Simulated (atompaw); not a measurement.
## PBEsol PAW (atompaw) dataset for Fe, scalar-relativistic all-electron reference.

atompaw 4.2.0.5 input, output lines left out:

```
Fe 26
GGA-PBESOL scalarrelativistic loggrid 1500 logderivrange -9 5 351
4 4 3 0 0 0
4 1 0
3 2 6
0 0 0
c
c
v
v
c
v
v
v
2
1.55 1.35 1.55 1.55
n
n
y
-0.15
n
modrrkj vanderbiltortho sinc
3 0 troulliermartins
1.40
1.55
1.15
1.40
1.55
1.55
```

All-electron outer shells of the reference configuration (PBEsol, scalar-relativistic, ld1.x):

```tsv
shell	level (eV)	outermost node (bohr)	outermost maximum (bohr)
2s	-818.84	0.08	0.22
2p	-697.99	–	0.18
3s	-93.77	0.33	0.70
3p	-59.92	0.30	0.72
3d	-7.53	–	0.71
4s	-5.31	1.00	2.41
4p	-1.30	1.10	3.29
```

Does this generation succeed?

No. atompaw 4.2.0.5 stopped with "atompaw: The overlap operator has at least one negative eigenvalue!": the overlap operator built from these waves and projectors is not positive definite.

Timing: the atompaw run behind this lasted 5 s of wall time on one thread (processor not recorded).
